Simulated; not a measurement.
Program: an electronic-structure code. Geometries: PBE0-D4/def2-TZVP. ΔE: electronic, gas phase. CBS: MP2 limit from def2 TZ/QZ plus the TZ coupled-cluster correction, frozen cores. Functionals use def2-TZVPP. Elements past krypton have def2 core potentials. For Sn outer-core shells are correlated without core-valence functions, which leaves a few kJ/mol of doubt a bond. Each species was taken in one conformer, which may not be the lowest.

Reaction (redistribution): `C[N](C)[SnH2][OH]` + `CBNC` → `C[NH][SnH2][OH]` + `CBN(C)C`

`C[N](C)[SnH2][OH]`:

Cartesian coordinates in Å:
```
C 1.260 -1.151 0.226
N 0.251 -0.207 -0.179
C 0.752 0.811 -1.069
Sn -1.266 0.258 1.065
O -2.753 0.703 -0.141
H 2.113 -0.686 0.748
H 1.668 -1.672 -0.652
H 0.839 -1.912 0.888
H 1.558 1.420 -0.628
H 1.157 0.352 -1.981
H -0.052 1.485 -1.377
H -1.576 -1.151 1.977
H -1.092 1.703 1.957
H -2.859 0.047 -0.834
```

`CBNC`:

Cartesian coordinates in Å:
```
C 1.511 -1.222 0.461
B 0.104 -0.695 0.010
N -0.190 0.663 -0.039
C -1.439 1.269 -0.435
H 2.222 -0.434 0.729
H 1.965 -1.828 -0.332
H 1.412 -1.892 1.321
H -0.774 -1.453 -0.310
H 0.524 1.327 0.222
H -2.146 0.482 -0.698
H -1.875 1.863 0.375
H -1.314 1.922 -1.304
```

`C[NH][SnH2][OH]`:

```xyz
11

C     1.400   -0.230    0.901
N     0.881   -0.096   -0.447
Sn   -0.945    0.680   -0.779
O    -2.357   -0.312    0.187
H     0.962   -1.054    1.480
H     2.486   -0.374    0.880
H     1.215    0.692    1.461
H     1.108   -0.895   -1.021
H    -1.229    0.576   -2.458
H    -1.019    2.211   -0.051
H    -2.503   -1.197   -0.152
```

`CBN(C)C`:

Z-matrix (Å, degrees):
```
C
B 1 1.570
H 1 1.092 2 116.7
H 1 1.096 2 109.5 3 122.6
H 1 1.096 2 109.5 3 -122.6
N 2 1.395 1 125.7 3 0.3
H 2 1.204 1 118.8 3 -179.8
C 6 1.444 2 125.5 1 0.0
C 6 1.445 2 122.2 1 -180.0
H 8 1.087 6 110.9 2 0.0
H 8 1.097 6 110.8 2 120.4
H 8 1.097 6 110.8 2 -120.4
H 9 1.089 6 109.8 2 -0.0
H 9 1.097 6 111.0 2 120.3
H 9 1.097 6 111.0 2 -120.3
```

```
    level  ΔE (kJ/mol)
r2SCAN-D4         -1.5
  PBE0-D4         -2.0
```

**Question.** What does CCSD(T)/CBS give? (Estimate.)

**Answer.** The calculation gave: -2.2 kJ/mol. The listed levels differ from it by 0.7, 0.2 kJ/mol.

Largest T1 diagnostic among the species: 0.013.

CCSD(T)/CBS has its own doubt, a few kJ/mol and more with outer-core shells, so smaller differences from it don't rank the levels.

Wall times of runs on species here (11 to 15 atoms): PBE0-D4/def2-TZVPP single point (4 runs), 1.8 to 5.5 s each on 2 to 4 threads, plus one NVIDIA H100 GPU for one of the runs; r2SCAN-D4/def2-TZVPP single point (4 runs), 2.4 to 8.5 s each on 2 to 4 threads, plus one NVIDIA H100 GPU for one of the runs; CCSD(T)/def2-TZVPP single point (4 runs), 4.5 s to 3 min each on 2 to 4 threads, plus one NVIDIA H100 GPU for 2 of the runs; PBE0-D4/def2-TZVP vibrational analysis (2 runs), 2.1 to 3.1 min each on 2 threads, plus one NVIDIA H100 GPU for one of the runs. They ran on AMD EPYC 7R13 or Arm Neoverse V1 (where recorded). Some hosts and some GPUs were shared with other jobs. The program was a development build.
